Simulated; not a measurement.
Task: Rn+, configuration [Hg] 6p5. Calculated with a radial shooting solver on a logarithmic mesh with Libxc functionals: Dirac Kohn-Sham, Wu-Cohen GGA, spin-unpolarised, spherical densities, finite nucleus; open shells fill j = l - 1/2 first; Fermi nuclear charge, rms radius 5.6915 fm. Some entries of the table are withheld. Estimate them.

orbital,occ.,eigenvalue (eV),<r^2> (bohr^2),<r> (bohr)
1s1/2,2,-98356.52,0.0003155,0.01505
2s1/2,2,-17901.73,0.004699,0.06254
2p1/2,2,-17235.99,0.003278,0.05102
2p3/2,4,-14485.36,0.004452,0.06045
3s1/2,2,-4396.365,0.03040,0.1626
3p1/2,2,-4091.668,(1),0.1532
3p3/2,4,-3469.602,(2),0.1703
3d3/2,4,-2970.456,0.02553,0.1475
3d5/2,6,-2840.197,0.02721,0.1526
4s1/2,2,-1054.495,0.1437,0.3566
4p1/2,2,-919.7239,(3),0.3563
4p3/2,4,-763.3208,(4),0.3916
4d3/2,4,-544.0997,0.1777,0.3924
4d5/2,6,-514.9602,0.1876,0.4034
4f5/2,6,-228.7875,0.1937,0.4044
4f7/2,8,-221.7459,0.1992,0.4102
5s1/2,2,(5),0.6629,0.7696
5p1/2,2,-160.7184,0.7402,0.8112
5p3/2,4,-127.9610,0.9020,0.8955
5d3/2,4,-57.6728,1.279,1.057
5d5/2,6,-53.2439,1.366,1.092
6s1/2,2,-30.4603,3.809,1.842
6p1/2,2,-18.7459,5.234,2.151
6p3/2,3,-14.7861,6.716,2.435
7s1/2,0,-5.5606,26.61,4.873

Result: 
(1) 3p1/2 <r^2> (bohr^2): 0.02747
(2) 3p3/2 <r^2> (bohr^2): 0.03371
(3) 4p1/2 <r^2> (bohr^2): 0.1446
(4) 4p3/2 <r^2> (bohr^2): 0.1742
(5) 5s1/2 eigenvalue (eV): -209.6567

The calculation behind this took 0.2 s of wall time on one thread (processor not recorded).
